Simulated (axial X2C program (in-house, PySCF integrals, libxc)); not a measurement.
## Which molecule has these constants?

Calculated with an in-house all-electron X2C program for linear molecules (integrals from PySCF), spin-free (one-electron X2C) or two-component (2c: spin–orbit coupling with atomic mean-field Coulomb and Gaunt terms, which also bring small scalar terms), in Dyall basis sets with cores contracted in-house; open shells are unrestricted.

A two-component PBE0 calculation in a Dyall 3-zeta basis gave Re = 2.621 Å, ωe = 216.9 cm⁻¹, De = 1.67 eV, dipole magnitude 2.30 D, Ω = 0.

Task: Which molecule is it?
A. ZnAt
B. GeAt
C. GaAt
D. TiAt
E. AtBr

Result: E. The others have TiAt 2.715 Å and 223.5 cm⁻¹ (Ω = 3/2); ZnAt 2.661 Å and 155.5 cm⁻¹ (Ω = 1/2); GeAt 2.627 Å and 208.3 cm⁻¹ (Ω = 1/2); GaAt 2.694 Å and 184.0 cm⁻¹ (Ω = 0).

Each entry is the lowest single determinant of a limited PBE0 search at one distance. De goes to single-determinant-based atoms at the same level (for ions the charge split of lowest energy) and is withheld (n/a) where an atom does not fit its ground term or J level. Main or longest-lived isotopes. One determinant is a doubtful description, or other states lie close, for TiAt; these need not be ground states, and all values refer to the states named. With several unpaired electrons the Ω given is that of one determinant, not necessarily of the lowest component. The functionals have no current term, which raises determinants with orbital currents.

Timing: 5 timed runs behind this (inputs of 2 atoms) took 9.1 to 28 s of wall time each (median 13 s), on 1 to 2 threads of various Arm Neoverse and Intel Xeon processors. The hosts were shared, so the times are rough.
